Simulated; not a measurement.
Species: No33+. Configuration: [Xe] 4f14 5d1.

Method: non-relativistic Kohn-Sham, LB94 model potential, spin-polarised, spherical densities, point nucleus; open shells are filled with parallel spins first (spin-orbit coupling, left out, can overturn this in heavy ions); relativity is left out, which matters for an element this heavy; computed with a radial shooting solver on a logarithmic mesh with Libxc functionals.

Energy parts (eV):
kinetic: 880227.45
electron-nucleus: -2015148.24
Hartree: 268621.55
(The LB94 potential has no energy functional, so no total or exchange-correlation energy is given.)

Orbitals (lengths in bohr, moments of r in powers of bohr):
| orbital | occ. | eigenvalue (eV) | <1/r> |
|---|---|---|---|
| 1s down | 1 | -125756.4 | 101.5 |
| 1s up | 1 | -125756.4 | 101.5 |
| 2s up | 1 | -23137.08 | 24.18 |
| 2s down | 1 | -23136.84 | 24.18 |
| 2p up | 3 | -22504.50 | 24.25 |
| 2p down | 3 | -22504.37 | 24.25 |
| 3s up | 1 | -6780.813 | 9.627 |
| 3s down | 1 | -6780.736 | 9.627 |
| 3p up | 3 | -6462.673 | 9.604 |
| 3p down | 3 | -6462.549 | 9.603 |
| 3d up | 5 | -5867.347 | 9.569 |
| 3d down | 5 | -5867.073 | 9.569 |
| 4s up | 1 | -2512.893 | 4.478 |
| 4s down | 1 | -2512.813 | 4.477 |
| 4p up | 3 | -2359.537 | 4.416 |
| 4p down | 3 | -2359.435 | 4.414 |
| 4d up | 5 | -2072.522 | 4.294 |
| 4d down | 5 | -2072.384 | 4.293 |
| 4f up | 7 | -1672.795 | 4.115 |
| 4f down | 7 | -1672.672 | 4.114 |
| 5s up | 1 | -1231.138 | 2.354 |
| 5s down | 1 | -1230.603 | 2.357 |
| 5p up | 3 | -1162.379 | 2.298 |
| 5p down | 3 | -1161.799 | 2.301 |
| 5d up | 1 | -1037.162 | 2.186 |
| 5d down | 0 | -1036.529 | 2.189 |

The highest occupied level is 5d up at -1037.2 eV. The electron density at the nucleus is 7.691e+05 e/bohr^3. For comparison, the ionisation energy in NIST's Atomic Spectra Database is 1045 eV (theoretical). In exact Kohn-Sham theory the highest level is minus the ionisation energy, but local and semilocal functionals leave it too shallow, through self-interaction and a potential that decays too fast; potentials with the right tail come closer. The spin density at the nucleus is -1.491 e/bohr^3 (1s 0.092, 2s -0.859, 3s 0.303, 4s 1.805, 5s -2.831). Spin moment in Bohr magnetons: 1. Summed over all electrons, <r^2> = 7.250 bohr^2, which gives a Langevin (diamagnetic) susceptibility term of -5.74 x 10^-6 cm^3/mol.

Run time: the run behind this took 0.23 s on one thread (processor not recorded).
